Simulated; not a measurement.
PBE against PBE0 for ZnCl2, multiplicity 3. Each level is taken at its own relaxed geometries (where no basis is named, def2-TZVP; DFT functionals carry a dispersion term only where D3 is named).

The structure compared is the lowest at PBE0 among those that both levels reach and that pass the checks made (modes over 15 cm⁻¹, clear bonding, no singlet with degenerate open orbitals and, where defined, T1 under 0.022 for singlets or 0.03 for open shells and <S²> within 0.1 of the pure value). Its geometry at PBE0:

```xyz
3

Zn     0.5802     0.9081     0.7133
Cl     0.6752    -0.3580    -1.2640
Cl    -1.2554    -0.5501     0.5507
```
Charge 0, spin multiplicity 3.

```csv
quantity,PBE,PBE0,PBE − PBE0
mean Cl–Zn bond (Å),2.363,2.350,+0.014
highest mode (cm⁻¹),285,304,-20
harmonic zero-point energy (kcal/mol),0.92,0.97,-0.05
```

The ab initio and DFT runs are unrestricted. Only some starts were tried; other isomers or loose complexes may lie lower. Modes are matched by rank, not by symmetry. 

PBE0 is itself an approximate functional, so these are differences between two approximations. Differences are taken before rounding.
Like structures have the same bonds, angles within 12° and torsions within 30°; open shells and d-metal species must also agree within 0.045 Å and 12 % in the top mode, and such a diatomic may not be both longer by over 0.015 Å and stiffer by over 3 % at one level, to screen out the grossest mismatches of electronic state.
The multiplicity was held at 3; other spin states were not compared, and one may lie lower.
Bonds are judged by distance (1.2 times the sum of covalent radii, 1.32 for bridging hydrogen, 1.5 where pieces are held stiffly; atoms across a flat four-ring of two O, N, S or halogen bridges, and doubly bridged s-block atoms, are not joined).
